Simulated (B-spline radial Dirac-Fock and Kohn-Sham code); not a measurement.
Elastic scattering of 1 keV electrons by atomic fermium

Level of theory: relativistic (Dirac) partial waves in the static field of the Dirac-Fock atom with Furness-McCarthy exchange, without polarisation or absorption potentials; a B-spline atomic structure program.

```csv
θ (°),dσ/dΩ (a₀²/sr),Sherman function
0,260,0.000
1,246,0.000
2,209,0.000
3,163,0.000
5,87.5,0.001
7,46.4,0.002
10,20.2,0.003
15,6.41,0.001
20,2.74,-0.013
25,1.46,-0.036
30,0.857,-0.047
40,0.502,0.057
50,0.427,0.138
60,0.176,0.117
70,0.0417,-0.563
80,0.202,-0.090
90,0.317,0.055
100,0.155,0.180
110,0.00993,-0.443
120,0.166,-0.267
130,0.366,-0.145
140,0.246,-0.124
150,0.0131,-0.375
160,0.197,0.027
170,0.788,0.005
180,1.12,0.000
```

Task: What integrated cross sections go with this distribution?

Result: The total elastic cross section is 12.0 a₀², the first transport cross section 2.78 a₀² and the second, weighted with (3/2) sin²θ, 2.99 a₀². The mean deflection is ⟨1 − cos θ⟩ = 0.232, and 10 % of the collisions scatter beyond 90°.

On this grid of angles the cross section has minima near 70°, 110°, 150°, from interference among the few low partial waves with large phase shifts.

Values without a named source are computed, but for edge energies of neutral atoms, which are taken from tables.
